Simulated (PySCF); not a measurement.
A mixed set of molecules. Method: TDDFT B3LYP/def2-SVPD, vertical, gas phase, core orbitals frozen in the response (PySCF 2.14.0, density-fitted response routines). Geometries: GFN2-xTB; one conformer of each isolated species. Triplets are in the Tamm–Dancoff approximation.

Task: Rank by computed HOMO–LUMO gap, highest first.
A. `FC(F)[C@@H]1O[C@@H](F)O[C@H]1F`
B. `FC(F)[C@@H]1O[C@@H](F)O[C@@H]1F`
C. `F[C@@H]1OC[C@@H](C(F)(F)F)O1`
D. `F[C@@H]1C[C@@H](F)OC(F)(F)O1`

Result: B (9.65 eV), A (9.51 eV), D (9.21 eV), C (8.91 eV).

| SMILES | gap (eV) | LUMO (eV) | α (au) | f (S1) | S1 (eV) | S1 mainly |
| --- | --- | --- | --- | --- | --- | --- |
| FC(F)[C@@H]1O[C@@H](F)O[C@@H]1F | 9.65 | 0.25 | 57.2 | 0.011 | 8.74 | H→L (92%) |
| FC(F)[C@@H]1O[C@@H](F)O[C@H]1F | 9.51 | 0.28 | 56.9 | 0.008 | 8.56 | H→L (83%) |
| F[C@@H]1C[C@@H](F)OC(F)(F)O1 | 9.21 | 0.05 | 56.7 | 0.002 | 8.32 | H→L (98%) |
| F[C@@H]1OC[C@@H](C(F)(F)F)O1 | 8.91 | 0.14 | 56.8 | 0.001 | 7.94 | H→L (93%) |

H and L stand for HOMO and LUMO.

- `FC(F)[C@@H]1O[C@@H](F)O[C@@H]1F`: Löwdin shares by element: HOMO oxygen 59%, carbon 11% or more, fluorine 8% or more (atoms not listed hold the other 23%); LUMO hydrogen 26% or more, carbon 26% or more (atoms not listed hold the other 48%).
- `FC(F)[C@@H]1O[C@@H](F)O[C@H]1F`: Löwdin shares by element: HOMO oxygen 59%, carbon 10% or more, fluorine 8% or more (atoms not listed hold the other 24%); LUMO carbon 27% or more, hydrogen 13% or more, oxygen 10% or more (atoms not listed hold the other 50%).
- `F[C@@H]1C[C@@H](F)OC(F)(F)O1`: Löwdin shares by element: HOMO oxygen 48%, carbon 23% or more (atoms not listed hold the other 28%); LUMO carbon 33% or more, hydrogen 27% or more (atoms not listed hold the other 40%).
- `F[C@@H]1OC[C@@H](C(F)(F)F)O1`: Löwdin shares by element: HOMO oxygen 63%, carbon 7% or more, fluorine 7% or more (atoms not listed hold the other 23%); LUMO carbon 27% or more, hydrogen 24% or more (atoms not listed hold the other 49%).

Without π bonds the low states are Rydberg-like; a valence basis with one diffuse set may place them up to an eV too high.

Run times: 4 timed runs behind this (TDDFT B3LYP/def2-SVPD; inputs of 14 atoms) took 1.8 to 2.2 min of wall time each, on one thread of Arm Neoverse N1. The hosts were shared, so the times are rough.
